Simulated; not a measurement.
All-electron atom: Tb III in [Xe] 4f9. Calculated with a radial shooting solver on a logarithmic mesh with Libxc functionals: scalar-relativistic Kohn-Sham, Wu-Cohen GGA, spin-unpolarised, spherical densities, point nucleus.

Local quantities along the radius. ELF = 1/(1 + alpha^2) is the electron localisation function; alpha = (tau - tau_W)/tau_unif compares the Pauli kinetic energy density with that of the uniform gas; s = |grad rho|/(2 (3 pi^2)^(1/3) rho^(4/3)) is the reduced gradient; -r V(r) is the screened charge that the Kohn-Sham potential presents (atomic units); 4 pi r^2 rho is in e/bohr. tau is taken from the large components.

r (bohr),ELF,alpha,s,-r V(r),4 pi r^2 rho
0.001413,0.999,0.02487,0.7217,64.51,7.671
0.001645,0.999,0.02571,0.6792,64.42,9.724
0.001915,0.999,0.02684,0.6440,64.32,12.26
0.002229,0.999,0.02833,0.6152,64.20,15.38
0.002595,0.999,0.03028,0.5924,64.06,19.16
0.003021,0.999,0.03281,0.5751,63.90,23.68
0.003517,0.999,0.03612,0.5630,63.71,28.99
0.004095,0.998,0.04047,0.5557,63.49,35.13
0.004767,0.998,0.04625,0.5533,63.24,42.05
0.005549,0.997,0.05407,0.5558,62.95,49.62
0.00646,0.996,0.06483,0.5632,62.62,57.60
0.007521,0.994,0.07999,0.5758,62.23,65.62
0.008686,0.990,0.1005,0.5926,61.82,72.78
0.01011,0.983,0.1324,0.6156,61.32,79.29
0.01177,0.968,0.1810,0.6433,60.76,84.09
0.0137,0.938,0.2568,0.6742,60.12,86.65
0.01595,0.876,0.3766,0.7038,59.39,86.71
0.01857,0.760,0.5627,0.7230,58.58,84.54
0.02162,0.591,0.8312,0.7156,57.66,81.07
0.02517,0.430,1.152,0.6619,56.64,77.86
0.0293,0.339,1.397,0.5545,55.49,76.89
0.03411,0.337,1.403,0.4218,54.23,79.84
0.03971,0.421,1.174,0.3192,52.84,87.30
0.04623,0.559,0.8885,0.2805,51.33,98.02
0.05382,0.682,0.6833,0.3000,49.66,108.7
0.06266,0.741,0.5913,0.3553,47.85,115.2
0.07294,0.725,0.6160,0.4251,45.88,114.1
0.08492,0.621,0.7817,0.4830,43.77,105.8
0.09886,0.453,1.100,0.4845,41.51,94.63
0.1151,0.344,1.381,0.3905,39.13,87.43
0.134,0.380,1.277,0.2611,36.65,88.77
0.156,0.539,0.9245,0.2154,34.12,96.62
0.1816,0.691,0.6687,0.2707,31.52,102.4
0.2114,0.742,0.5897,0.3853,28.87,97.30
0.2461,0.661,0.7160,0.5230,26.22,79.87
0.2865,0.411,1.198,0.6024,23.57,58.73
0.3335,0.231,1.824,0.4525,20.94,45.52
0.3883,0.318,1.464,0.2029,18.42,44.74
0.452,0.578,0.8537,0.1756,15.99,50.30
0.5262,0.713,0.6344,0.2835,13.65,52.19
0.6126,0.699,0.6566,0.4214,11.49,45.86
0.7131,0.574,0.8611,0.5505,9.584,34.49
0.8302,0.399,1.226,0.6186,7.968,23.85
0.9665,0.315,1.476,0.5775,6.627,17.01
1.116,0.370,1.306,0.5111,5.603,13.51
1.299,0.511,0.9778,0.5304,4.738,11.03
1.513,0.608,0.8029,0.6552,4.053,8.492
1.761,0.602,0.8137,0.8720,3.536,5.772
2.05,0.489,1.022,1.208,3.163,3.359
2.387,0.290,1.564,1.744,2.838,1.641
2.779,0.107,2.893,2.598,2.555,0.6678
3.235,0.024,6.407,3.999,2.488,0.2285
3.766,0.004,16.78,6.463,2.417,0.06562
4.384,0.000,49.90,10.87,2.296,0.01584
5.103,0.000,156.3,18.92,2.191,0.003269
5.941,0.000,493.7,34.77,2.114,0.0005789

On this mesh the ELF has minima near r = 0.034, 0.12, 0.33, 0.97 bohr, which separate the shells, and maxima near 0.063 (0.74), 0.21 (0.74), 0.53 (0.71), 1.5 (0.61).

The calculation behind this took 0.15 s (wall time) on one thread of AMD EPYC 7R43. The host was shared with other jobs.
